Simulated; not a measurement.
Q: The mean radii <r> (bohr) of the occupied orbitals of an atom or ion are listed with their occupations. Calculated with a radial shooting solver on a logarithmic mesh with Libxc functionals: Dirac Kohn-Sham, PBE, spin-unpolarised, spherical densities, finite nucleus; Fermi nuclear charge, rms radius of each element as measured or else 0.836 A^(1/3) + 0.57 fm.

orbital  occ.       <r>
1s1/2       2  0.008991
2s1/2       2   0.03680
2p1/2       2   0.02801
2p3/2       4   0.04237
3s1/2       2   0.09813
3p1/2       2   0.09005
3p3/2       4    0.1152
3d3/2       4   0.09794
3d5/2       6    0.1046
4s1/2       2    0.2062
4p1/2       2    0.2005
4p3/2       4    0.2420
4d3/2       4    0.2309
4d5/2       6    0.2410
4f5/2       6    0.2166
4f7/2       1    0.2212
5s1/2       2    0.3762
5p1/2       2    0.3753
5p3/2       4    0.4341
6s1/2       2    0.6064

Name the element and its charge. Open shells, if any, fill j = l - 1/2 first.

A: Z = 117, tennessine, charge +54: Ts54+ in [Xe] 4f7 6s2. The 1s radius gives Z: for a bare nucleus <r> = (2 gamma + 1)/(2Z) with gamma = sqrt(1 - (Z/c)^2), 0.008723 bohr for Z = 117, and screening makes it slightly larger (0.008991 here). The occupations add up to 63, and the charge is Z minus that.

Timing: the calculation behind this took 0.12 s of wall time on one thread of Arm Neoverse V2. The host was shared, so the time is rough.
